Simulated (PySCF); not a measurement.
This PySCF input asks for the NMR shieldings of `COC[SiH2][SiH2]C1CC1`, C5H14OSi2; the geometry comes from GFN2-xTB.

```python
import basis_set_exchange as bse
import numpy as np
from pyscf import gto, dft
from pyscf.prop import nmr

atoms = """
C     2.425997    0.999273    1.140821
O     1.771283   -0.000172    0.408888
C     1.805176    0.205516   -0.992071
Si    0.868397   -1.298857   -1.707814
Si   -0.974630   -1.640617   -0.350217
C    -1.987699   -0.049012   -0.229982
C    -2.823820    0.244275    0.983697
C    -1.573058    1.020203    0.740492
H     2.331714    0.738731    2.193859
H     1.970461    1.982745    0.964782
H     3.489056    1.055594    0.873443
H     2.844759    0.274151   -1.339025
H     1.322358    1.160792   -1.242456
H     1.819064   -2.418380   -1.736643
H     0.606183   -0.980024   -3.122029
H    -0.646115   -2.059068    1.019115
H    -1.876478   -2.676245   -0.889183
H    -2.397642    0.317154   -1.165758
H    -3.773809    0.740808    0.846826
H    -2.829630   -0.476797    1.787211
H    -0.722983    0.824405    1.376316
H    -1.658996    2.054911    0.438878
"""
names = dict.fromkeys(["C", "O", "Si", "H"], "pcSseg-1")
basis = {el: gto.basis.parse(bse.get_basis(n, elements=[el], fmt="nwchem")) for el, n in names.items()}
mol = gto.M(atom=atoms, basis=basis, charge=0, verbose=0)
mf = dft.RKS(mol, xc="PBE0")
mf.grids.level = 2
mf.grids.alignment = dft.numint.BLKSIZE   # the property module wants whole blocks of grid points
mf.conv_tol = 1e-9
mf.kernel()

calc = nmr.RKS(mf)   # GIAO
C = mf.mo_coeff
Co = C[:, mf.mo_occ > 0]
resp = mf.gen_response(singlet=True, hermi=2)
def vind(x):   # induced exchange potential for any number of trial vectors
    d = np.einsum("pi,xij,qj->xpq", C, 2 * x.reshape(-1, C.shape[1], Co.shape[1]), Co, optimize=True)
    return np.einsum("xpq,pi,qj->xij", resp(d - d.transpose(0, 2, 1)), C, Co, optimize=True).ravel()
mo1, _ = nmr.rhf.solve_mo1(calc, with_cphf=vind)
sigma = calc.kernel(mo1)
for i, s in enumerate(sigma):   # ppm
    w = np.linalg.eigvalsh((s + s.T) / 2)
    print("%2d %-2s iso %8.1f  s11 %8.1f  s22 %8.1f  s33 %8.1f" % (i, mol.atom_pure_symbol(i), w.mean(), *w))
```

Question: What are the results?

Answer: 
```
 0 C  iso    122.1  s11     90.7  s22     91.7  s33    184.0
 1 O  iso    319.9  s11    301.3  s22    322.2  s33    336.3
 2 C  iso    123.9  s11     86.0  s22     98.5  s33    187.3
 3 Si iso    423.8  s11    380.3  s22    421.1  s33    470.0
 4 Si iso    411.3  s11    369.3  s22    392.1  s33    472.6
 5 C  iso    194.2  s11    167.4  s22    184.9  s33    230.2
 6 C  iso    180.9  s11    150.7  s22    176.3  s33    215.6
 7 C  iso    182.7  s11    153.7  s22    178.3  s33    216.1
 8 H  iso     27.8  s11     23.8  s22     25.1  s33     34.6
 9 H  iso     28.4  s11     23.9  s22     27.4  s33     34.0
10 H  iso     28.4  s11     24.3  s22     25.8  s33     34.9
11 H  iso     28.2  s11     24.6  s22     26.9  s33     33.1
12 H  iso     28.4  s11     26.2  s22     26.9  s33     32.1
13 H  iso     27.7  s11     23.9  s22     25.6  s33     33.8
14 H  iso     27.8  s11     24.7  s22     25.3  s33     33.4
15 H  iso     28.3  s11     25.5  s22     26.6  s33     32.9
16 H  iso     27.5  s11     23.2  s22     25.7  s33     33.5
17 H  iso     32.1  s11     25.0  s22     28.5  s33     42.8
18 H  iso     31.0  s11     24.8  s22     26.5  s33     41.7
19 H  iso     31.5  s11     25.0  s22     29.0  s33     40.4
20 H  iso     31.4  s11     25.9  s22     28.0  s33     40.4
21 H  iso     31.1  s11     25.4  s22     27.0  s33     41.0
```

These numbers come from an equivalent density-fitted implementation of the same equations, which agrees with the script to about 0.01 ppm for H and up to a few tenths of a ppm for heavy atoms, so last digits may differ.

Question: Turn these shieldings into chemical shifts. Scale: TMS for $^{13}$C (186.93 ppm) and $^{29}$Si (349.16 ppm) and $^{1}$H (31.72 ppm); H2O for $^{17}$O (336.08 ppm) (reference shieldings calculated alike).

Answer: Averaging equivalent atoms: C 0: 64.8; C 2: 63.0; C 6/7: 5.1; C 5: -7.2; O 1: 16.2; Si 4: -62.2; Si 3: -74.6; H 13/14: 3.96; H 15/16: 3.81; H 8/9/10: 3.51; H 11/12: 3.45; H 18/21: 0.66; H 19/20: 0.28; H 17: -0.39 ppm. Experimental scales use liquid or dissolved standards, which lie at an offset from isolated H2O (liquid H2O: subtract about 36 ppm).

Size and cost of the density-fitted run: 220 basis functions, 110 s wall time on 1 thread of an Arm Neoverse N1, shared host; peak memory 0.96 GiB.
